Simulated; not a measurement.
Co3+, configuration [Ar] 3d5 4f1 (not the ground configuration).

Calculated with a radial shooting solver on a logarithmic mesh with Libxc functionals: non-relativistic Kohn-Sham, OLYP, spin-unpolarised, spherical densities, point nucleus.

Energy parts (eV):
| part | energy |
|---|---|
| total | -37529.725 |
| kinetic | 37504.886 |
| electron-nucleus | -88179.699 |
| Hartree | 14718.022 |
| exchange-correlation | -1572.934 |

Orbitals (lengths in bohr, moments of r in powers of bohr; <r^-3> diverges for s and p1/2):
| orbital | occ. | eigenvalue (eV) | <r^4> | <r^-3> | <r> | <r^2> |
|---|---|---|---|---|---|---|
| 1s | 2 | -7570.789 | 0.00004811 | - | 0.05692 | 0.004343 |
| 2s | 2 | -940.7686 | 0.01079 | - | 0.2585 | 0.07881 |
| 2p | 6 | -824.4313 | 0.007946 | 527.8 | 0.2261 | 0.06269 |
| 3s | 2 | -153.4582 | 0.7279 | - | 0.7676 | 0.6771 |
| 3p | 6 | -118.1373 | 0.9166 | 69.87 | 0.7933 | 0.7362 |
| 3d | 5 | -59.5130 | 1.900 | 7.474 | 0.8725 | 0.9430 |
| 4f | 1 | -11.5868 | 668.9 | 0.03097 | 4.329 | 21.02 |

The highest occupied level is 4f at -11.587 eV. Virial ratio -V/T = 2.00066.

Time and hardware: the calculation behind this took 0.06 s on one thread (processor not recorded).
